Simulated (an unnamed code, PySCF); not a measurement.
Caution: the highest occupied level lies above zero, so the state may not be bound. Caution: the restricted solution is unstable towards spin-unrestricted or complex orbitals, so a lower solution exists and this singlet may not be the ground state. This singlet lies 0.06 eV below the relaxed triplet at the level B3LYP/aug-cc-pVTZ // B3LYP-D3(BJ)/def2-TZVPD (unnamed code); other levels give the other order.

B3LYP has the VWN-RPA correlation part, as in Gaussian. 

Cartesian coordinates (Å):
SMILES: C([B-]Cl)#C
```xyz
5

C     -1.3050    -0.0851     0.1127
C     -0.0851    -0.1679     0.1378
B      1.4090    -0.4221     0.2946
Cl     2.3448     0.8117    -0.7547
H     -2.3636    -0.1366     0.1926
```
Charge -1, spin multiplicity 1.

### Question
Predict the HOMO and total energy from B3LYP-D3(BJ)/def2-TZVPD (PySCF 2.14.0).

### Answer

| Property | Value |
|---|---|
| HOMO | 0.56 eV |
| total energy | -561.8770 Ha |
